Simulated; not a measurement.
Isomers of CH₆GeOSi, relaxed with PBE0-D4/def2-TZVP; electronic energies, one conformer each and not always the lowest. Functionals use def2-TZVPP; CBS adds triple-zeta CCSD(T) − MP2 to the MP2 limit of def2-TZVPP and def2-QZVPP.

Outer-core shells of Ge are correlated without core-valence functions. Scalar relativity is left out up to krypton. Spin–orbit coupling is left out.

Q: Order them by energy at frozen-core CCSD(T)/CBS, lowest first. (An estimate is asked.)
A. `[GeH3][SiH]1CO1`
B. `C1[O][GeH2][SiH2]1`
C. `[SiH3][GeH]1[CH2][O]1`
D. `[CH3][GeH]1[O][SiH2]1`
E. `[OH][GeH]1[CH2][SiH2]1`
F. `O[CH]1[SiH2][GeH2]1`
G. `O[SiH]1[CH2][GeH2]1`
H. `[CH2]1[SiH2][O][GeH2]1`

A: H (0.0 kcal/mol), D (20.9 kcal/mol), G (27.3 kcal/mol), E (44.7 kcal/mol), B (48.2 kcal/mol), A (50.0 kcal/mol), C (62.4 kcal/mol), F (76.1 kcal/mol).

Q: How do PBE0-D4, B3LYP, B2PLYP, ωB97M-V place them (kcal/mol, against `[CH2]1[SiH2][O][GeH2]1`)? (Estimate.)

A: The calculation gave: 
```csv
isomer,PBE0-D4,B3LYP,B2PLYP,ωB97M-V
`O[SiH]1[CH2][GeH2]1`,24.7,25.7,27.8,27.7
`[SiH3][GeH]1[CH2][O]1`,59.5,58.2,61.4,63.8
`[OH][GeH]1[CH2][SiH2]1`,41.7,43.0,45.0,45.4
`[GeH3][SiH]1CO1`,45.9,45.1,48.6,49.1
`[CH3][GeH]1[O][SiH2]1`,19.6,18.0,19.8,21.7
`O[CH]1[SiH2][GeH2]1`,71.1,73.0,76.6,76.2
`C1[O][GeH2][SiH2]1`,43.8,44.2,47.1,47.1
```

B3LYP here is the variant with VWN-RPA as its local correlation; programs differ in this.

Wall-clock times of runs on species here (10 atoms): PBE0-D4/def2-TZVPP single point (8 runs), 1.6 to 3.5 s each; wB97M-V/def2-TZVPP single point (8 runs), 5.5 to 13 s each; PBE0-D4/def2-TZVP relaxation (8 runs), 12 to 36 s each; PBE0-D4/def2-TZVP vibrational analysis (4 runs), 73 s to 2.3 min each. They ran on 4 threads of various AMD EPYC, Arm Neoverse and Intel Xeon processors. The hosts were shared with other jobs. The program was a development build.
